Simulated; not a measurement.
Reaction (formal loss of a carbene): `F[CH2][AlH][Br]` → `[F][AlH][Br]` + `[CH2]` (triplet)

Gas-phase electronic energies from the program, PBE0-D4/def2-TZVP geometries. CCSD(T)/CBS adds triple-zeta CCSD(T) − MP2 to the extrapolated MP2 energy (def2 sets, frozen cores). This one scheme is used for every species. Functionals use def2-TZVPP. Triplets are unrestricted, without spin–orbit coupling. For Br outer-core shells are correlated without core-valence functions, which leaves a few kJ/mol of doubt a bond. Scalar relativity is left out up to krypton. Each species was taken in one conformer, which may not be the lowest.

```json
{"species": "`F[CH2][AlH][Br]`", "ωB97M-V energy (Eh)": "-2956.24568"}
{"species": "`[F][AlH][Br]`", "ωB97M-V energy (Eh)": "-2917.03832"}
{"species": "`[CH2]` (triplet)", "ωB97M-V energy (Eh)": "-39.13844"}
```

Question: Work out ΔE.

Answer: ΔE = (-2917.03832) + (-39.13844) − (-2956.24568) = 0.06892 Eh = +180.9 kJ/mol. CCSD(T)/CBS gives +167.7 kJ/mol.

Largest T1 diagnostic among the species: 0.011.

Leaving LDA and LC-ωPBE aside and taking each functional with its dispersion term where it has one, the values, not all of them listed here, spread over 49.5 kJ/mol, from r2SCAN0-D4 to PBE-D4. LDA lies +67.7 kJ/mol from PBE without D4. From r2SCAN to r2SCAN0 (25 % exact exchange), in def2-TZVPP and without D4, ΔE moves by −7.6 kJ/mol.

Wall times of runs on species here (3 to 7 atoms): PBE-D4/def2-TZVPP single point (3 runs), 0.5 to 1.8 s each; PBE0-D4/def2-TZVP vibrational analysis (3 runs), 1.9 to 70 s each. They ran on 2 threads of AMD EPYC 7R13 or Intel Xeon Platinum 8581C (where recorded). Some hosts were shared, so the times are rough. The program was a development build.
